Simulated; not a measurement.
Values are calculated unless marked as measured or tabulated.
Q: Coulomb parameter of the 6d shell of the seaborgium ion Sg2+ in the model configuration [Rn] 5f14 6d3 7s1, as a second difference U = [E(n + 0.25) + E(n - 0.25) - 2 E(n)] / (0.25)^2 with all orbitals relaxed. "Bare": the charge of the atom changes with n. "Screened": the 7s shell takes up the change at fixed total charge, which measures U(6d,6d) + U(7s,7s) - 2 U(6d,7s). Level of theory: Dirac Kohn-Sham, PBE, spin-unpolarised, spherical densities, finite nucleus; open shells are shared between the two j in proportion to 2j + 1; Fermi nuclear charge, rms radius 5.97 fm (estimated from 0.836 A^(1/3) + 0.57 fm) (a radial shooting solver on a logarithmic mesh with Libxc functionals). Estimate both.

A: U(bare) = 9.806 eV, U(screened by 7s) = 0.373 eV.

Timing: 5 timed runs behind this took 0.2 s of wall time each, on one thread (processor not recorded).
